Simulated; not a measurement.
Results of a calculation; reference values are marked as such.
Isoelectronic series with 47 electrons, all held in the configuration [Kr] 4d10 5s1, which need not be the ground one along the series. Level of theory: Dirac Kohn-Sham, PBE, spin-unpolarised, spherical densities, finite nucleus; Fermi nuclear charge, rms radius of each element as measured or else 0.836 A^(1/3) + 0.57 fm (a radial shooting solver on a logarithmic mesh with Libxc functionals). Total energies (hartree) and orbital eigenvalues (hartree):

| ion | E (hartree) | 5s1/2 | 4d5/2 | 4d3/2 | 4p3/2 |
|---|---|---|---|---|---|
| Ag | -5317.13068 | -0.16191 | -0.26554 | -0.28600 | -2.09326 |
| Sn3+ | -6176.93531 | -1.32123 | -2.00734 | -2.04639 | -4.29210 |
| I6+ | -7110.51294 | -3.00213 | -4.52400 | -4.58912 | -7.28871 |
| Ba9+ | -8118.7996 | -5.13353 | -7.69851 | -7.79873 | -10.95536 |
| Pr12+ | -9203.0777 | -7.69409 | -11.49117 | -11.63724 | -15.25224 |
| Sm15+ | -10364.8280 | -10.67628 | -15.88296 | -16.08754 | -20.16222 |
| Tb18+ | -11605.8621 | -14.07884 | -20.86324 | -21.14107 | -25.67710 |
| Er21+ | -12928.0126 | -17.90388 | -26.42560 | -26.79362 | -31.79317 |
| Lu24+ | -14333.5571 | -22.15614 | -32.56594 | -33.04353 | -38.50926 |
| W27+ | -15825.0242 | -26.84234 | -39.28165 | -39.89078 | -45.82580 |
| Ir30+ | -17405.0864 | -31.97071 | -46.57111 | -47.33654 | -53.74442 |
| Hg33+ | -19076.8401 | -37.55127 | -54.43336 | -55.38283 | -62.26757 |
| Bi36+ | -20843.8038 | -43.59574 | -62.86792 | -64.03235 | -71.39836 |
| Rn39+ | -22709.6263 | -50.11712 | -71.87474 | -73.28845 | -81.14054 |
| Ac42+ | -24679.5166 | -57.13213 | -81.45380 | -83.15471 | -91.49805 |
| U45+ | -26757.3081 | -64.65621 | -91.60570 | -93.63560 | -102.4757 |

Run times: 16 timed runs behind this took 0.1 to 0.12 s of wall time each (median 0.11 s), on one thread (processor not recorded).
